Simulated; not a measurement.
C2H6F3GaO⁺, that is Ga(OMe2)F3 with one electron fewer. Charge 1, multiplicity 2. Geometry PBE-D4/def2-SVP, that of the neutral singlet; atoms count from 1.

```
atom   x (Å)   y (Å)   z (Å)
 Ga1   0.598   1.485   0.910
  O2   0.241  -0.258  -0.082
  C3  -0.021  -0.160  -1.492
  C4  -0.490  -1.272   0.629
  H5   0.632   0.650  -1.864
  H6  -1.089   0.088  -1.675
  H7   0.240  -1.121  -1.981
  H8  -1.583  -1.085   0.562
  H9  -0.243  -2.267   0.205
 H10  -0.152  -1.206   1.679
 F11   1.149   0.776   2.435
 F12  -1.025   2.189   0.920
 F13   1.742   2.181  -0.246
```

Q: Estimate the Mulliken populations from the PBE0/def2-TZVP orbitals of the program.

A: 
```json
{"atom": "Ga1", "charge (e)": "0.90", "spin (α − β)": "-0.02"}
{"atom": "O2", "charge (e)": "0.09", "spin (α − β)": "0.57"}
{"atom": "C3", "charge (e)": "-0.28", "spin (α − β)": "0.01"}
{"atom": "C4", "charge (e)": "-0.28", "spin (α − β)": "0.01"}
{"atom": "H5", "charge (e)": "0.25", "spin (α − β)": "0.00"}
{"atom": "H6", "charge (e)": "0.26", "spin (α − β)": "0.07"}
{"atom": "H7", "charge (e)": "0.24", "spin (α − β)": "0.06"}
{"atom": "H8", "charge (e)": "0.26", "spin (α − β)": "0.07"}
{"atom": "H9", "charge (e)": "0.24", "spin (α − β)": "0.06"}
{"atom": "H10", "charge (e)": "0.25", "spin (α − β)": "0.00"}
{"atom": "F11", "charge (e)": "-0.33", "spin (α − β)": "0.01"}
{"atom": "F12", "charge (e)": "-0.27", "spin (α − β)": "0.16"}
{"atom": "F13", "charge (e)": "-0.33", "spin (α − β)": "0.01"}
```
Mulliken values and Mayer orders depend strongly on the basis.

Q: Where does the spin sit?

A: Summed by element: Ga -0.02, O 0.57, C 0.03, H 0.25, F 0.18, of 1 unpaired in all. Largest on single atoms: O2 0.57, F12 0.16, H6 0.07.

Q: And the Mayer bond orders between bonded heavy atoms (over 0.3)?

A: Ga1–O2 0.35 (2.04 Å); Ga1–F11 1.02 (1.77 Å); Ga1–F12 0.94 (1.77 Å); Ga1–F13 1.02 (1.77 Å); O2–C3 0.93 (1.44 Å); O2–C4 0.93 (1.44 Å).
